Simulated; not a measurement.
Results of a calculation; reference values are marked as such.
Ba I, configuration [Xe] 6s2.

Code: a radial shooting solver on a logarithmic mesh with Libxc functionals. Model: scalar-relativistic Kohn-Sham, BP86, spin-polarised, spherical densities, finite nucleus; Fermi nuclear charge, rms radius 4.8378 fm.

Energy parts (Ry):
| part | energy |
|---|---|
| total | -16273.1075 |
| kinetic | 17177.4960 |
| electron-nucleus | -39371.4423 |
| Hartree | 6318.4162 |
| exchange-correlation | -397.5774 |

Orbitals (lengths in bohr, moments of r in powers of bohr; r(max) is where P^2 peaks):
orbital  occ.  eigenvalue (Ry)   r(max)      <r^2>
1s          2        -2738.767  0.01642  0.0008884
2s          2        -432.8952  0.09287    0.01421
2p          6        -388.2127  0.07462    0.01129
3s          2        -91.38539   0.2663    0.09739
3p          6        -77.05768   0.2606    0.09745
3d         10        -56.23708   0.2151    0.08388
4s          2        -17.92967   0.6249     0.5124
4p          6        -13.30789   0.6535     0.5822
4d         10         -6.59677   0.6952     0.7445
5s          2         -2.48147    1.470      3.017
5p          6         -1.38238    1.671      4.197
6s          2         -0.24644    4.102      25.48
5d          0         -0.15682    2.497      15.34
6p          0         -0.09655    5.392      45.49

The highest occupied level is 6s at -3.353 eV. For comparison, the ionisation energy in NIST's Atomic Spectra Database is 5.212 eV (measured). In exact Kohn-Sham theory the highest level is minus the ionisation energy, but local and semilocal functionals leave it too shallow, through self-interaction and a potential that decays too fast; potentials with the right tail come closer. The density falls to 0.001 e/bohr^3 at r = 5.50 bohr.

Cost: the calculation behind this needed 0.32 s of wall time on one thread (processor not recorded).
